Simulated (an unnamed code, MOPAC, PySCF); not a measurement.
Isomers of CH2O: 1 is C=O, 2 is O[CH]; one conformer of each (the lowest of an xTB search), B3LYP-D3(BJ)/def2-TZVP minima.
Isomer 1 (charge 0, multiplicity 1):
```csv
atom,x (Å),y (Å),z (Å)
C,-0.0059,0.0006,0.0000
O,1.1868,-0.1212,-0.0037
H,-0.4951,0.9942,0.0030
H,-0.6858,-0.8736,0.0006
```
Isomer 2 (hydroxymethylene in its cis form, which lies above the trans form; charge 0, multiplicity 1):
```xyz
4

C      0.62644     0.54951    -0.00419
O     -0.67175     0.42399     0.01016
H      1.06284    -0.48198    -0.01521
H     -1.01754    -0.49152     0.00924
```

No zero-point or thermal terms.

Rows in 6-31G* carry no dispersion term and start afresh at each structure (6-31G* with six Cartesian d functions). The state that AM1 reach isn't checked.

Codes used: the unnamed code with Gaussian orbitals; MOPAC for AM1 (differences of heats of formation); PySCF for 6-31G* rows, the dispersion terms.

Task: One of these levels gives 62.50 kcal/mol for the electronic energy of isomer 2 less that of isomer 1. Which one is it?
A. AM1
B. BP86/6-31G*
C. revPBE-D4/def2-TZVPP

Result: B, BP86/6-31G*. The others give 48.46 (AM1), 57.79 (revPBE-D4/def2-TZVPP)
